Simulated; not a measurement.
`NB(F)[SiH3]` + `C=C[Si](N)(O)[SiH3]` → `C=C[Si](N)([SiH3])[SiH3]` + `NB(O)F`  (redistribution)

Calculated with an electronic-structure code (gas phase, PBE0-D4/def2-TZVP geometries, no zero-point term in ΔE). CBS: MP2 limit from def2 TZ/QZ plus the TZ coupled-cluster correction, frozen cores. Each species was taken in one conformer, which may not be the lowest.

```csv
species,HF/CBS(def2) energy (Eh)
`NB(F)[SiH3]`,-470.62415
`C=C[Si](N)(O)[SiH3]`,-788.36544
`C=C[Si](N)([SiH3])[SiH3]`,-1003.51533
`NB(O)F`,-255.48325
```

Q: Work out ΔE.

A: ΔE = (-1003.51533) + (-255.48325) − (-470.62415) − (-788.36544) = -0.00899 Eh = -23.6 kJ/mol. CCSD(T)/CBS gives -25.0 kJ/mol.

Largest T1 diagnostic among the species: 0.013.

The D4 term adds −5.1 kJ/mol with B3LYP and −3.2 kJ/mol with PBE0; it sums over pairs of atoms, weighted by their polarisabilities, and B3LYP, whose exchange is more repulsive, gets the larger term.

B3LYP here is the variant with VWN-RPA as its local correlation; programs differ in this.

Wall times of runs on species here: PBE0-D4/def2-TZVP vibrational analysis (2 runs), 46 to 89 s each. They ran on 2 threads of Arm Neoverse V2 (where recorded). Some shared hosts; development build.
